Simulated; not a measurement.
`[OH][AlH][CH2]O[SiH2]F` + `BO` → `B[O][AlH][OH]` + `CO[SiH2]F`  (ligand exchange at the Al–C bond)

Calculated with an electronic-structure code (gas phase, PBE0-D4/def2-TZVP geometries, no zero-point term in ΔE). CBS: MP2 limit from def2 TZ/QZ plus the TZ coupled-cluster correction, frozen cores. This one scheme is used for every species. Functionals use def2-TZVPP. B3LYP here is the variant with VWN-RPA as its local correlation; programs differ in this. Each species was taken in one conformer, which may not be the lowest.

`[OH][AlH][CH2]O[SiH2]F`:

```xyz
12

O    -0.257   -2.399    0.739
Al    1.131   -1.456    0.513
C     0.988    0.520    0.502
O    -0.372    0.987    0.518
Si   -1.282    1.113   -0.817
F    -0.726    2.248   -1.792
H    -1.129   -2.031    0.874
H     2.507   -2.216    0.366
H     1.465    0.916    1.408
H     1.545    0.980   -0.325
H    -2.641    1.487   -0.383
H    -1.228   -0.148   -1.603
```

`BO`:

```xyz
5

B     0.328   -0.244   -0.102
O    -0.971    0.106   -0.021
H     0.574   -1.288   -0.630
H     1.184    0.474    0.342
H    -1.114    0.952    0.411
```

`B[O][AlH][OH]`:

```xyz
8

B     1.745   -0.476   -0.154
O     0.518    0.043   -0.149
Al   -1.022    0.724   -0.157
O    -2.309   -0.065    0.591
H     2.508   -0.211    0.740
H     2.078   -1.208   -1.052
H    -1.265    2.098   -0.863
H    -2.254   -0.904    1.044
```

`CO[SiH2]F`:

Z-matrix (Å, degrees):
```
C
O 1 1.412
H 1 1.094 2 110.6
H 1 1.091 2 108.3 3 119.2
H 1 1.096 2 111.7 3 -121.3
Si 2 1.623 1 125.2 3 82.5
F 6 1.598 2 111.1 1 -70.1
H 6 1.474 2 106.8 1 172.1
H 6 1.483 2 110.6 1 47.2
```

| level | ΔE (kJ/mol) | difference from CCSD(T)/CBS |
| --- | --- | --- |
| PBE-D4 | -145.2 | 17.6 |
| r2SCAN-D4 | -161.2 | 1.6 |
| PBE0-D4 | -153.4 | 9.4 |
| B3LYP-D4 | -162.6 | 0.2 |
| ωB97X-V | -160.3 | 2.5 |
| ωB97M-V | -158.5 | 4.3 |
| B2PLYP | -169.3 | -6.5 |
| PBE | -149.0 | 13.8 |
| r2SCAN | -162.4 | 0.4 |
| PBE0 | -156.9 | 5.9 |
| B3LYP | -168.7 | -5.9 |
| HF/def2-TZVPP | -190.6 | -27.8 |
| MP2/def2-TZVPP | -167.2 | -4.4 |
| SCS-MP2/def2-TZVPP | -170.5 | -7.7 |
| CCSD/def2-TZVPP | -167.4 | -4.6 |
| CCSD(T)/def2-TZVPP | -163.0 | -0.2 |
| HF/def2-QZVPP | -192.0 | -29.2 |
| MP2/def2-QZVPP | -167.6 | -4.8 |
| SCS-MP2/def2-QZVPP | -170.8 | -8.0 |
| HF/CBS(def2) | -192.2 | -29.4 |
| MP2/CBS(def2) | -167.0 | -4.2 |
| CCSD/CBS(def2) | -167.2 | -4.4 |
| CCSD(T)/CBS | -162.8 | 0 |

Largest T1 diagnostic among the species: 0.014.

In def2-TZVPP, CCSD(T) changes the Hartree–Fock value by +27.6 kJ/mol (the triples alone add +4.4 kJ/mol) and MP2 changes it by +23.4 kJ/mol. From PBE to PBE0 (25 % exact exchange), in def2-TZVPP and without D4, ΔE moves by −7.9 kJ/mol. The D4 term adds +6.1 kJ/mol with B3LYP and +3.5 kJ/mol with PBE0; it sums over pairs of atoms, weighted by their polarisabilities, and B3LYP, whose exchange is more repulsive, gets the larger term.

CCSD(T)/CBS has its own doubt, a few kJ/mol and more with outer-core shells, so smaller differences from it don't rank the levels.

Wall-clock times of runs on species here (5 to 12 atoms): PBE-D4/def2-TZVPP single point (4 runs), 0.75 to 3.1 s each on 2 threads, plus one NVIDIA H100 GPU for one of the runs; B3LYP-D4/def2-TZVPP single point (4 runs), 0.85 to 4.8 s each on 2 threads, plus one NVIDIA H100 GPU for one of the runs; wB97X-V/def2-TZVPP single point (4 runs), 2.3 to 9 s each on 2 threads, plus one NVIDIA H100 GPU for one of the runs; MP2/def2-QZVPP single point (3 runs), 4.5 to 22 s each on 2 threads, plus one NVIDIA H100 GPU for one of the runs; PBE0-D4/def2-TZVP relaxation (4 runs), 3.9 to 45 s each on 2 threads, plus one NVIDIA H100 GPU for one of the runs; PBE0-D4/def2-TZVP vibrational analysis (3 runs), 13 s to 2.4 min each on 2 threads. They ran on AMD EPYC 7R13 or Intel Xeon Platinum 8259CL (where recorded). Some hosts and some GPUs were shared with other jobs. The program was a development build.
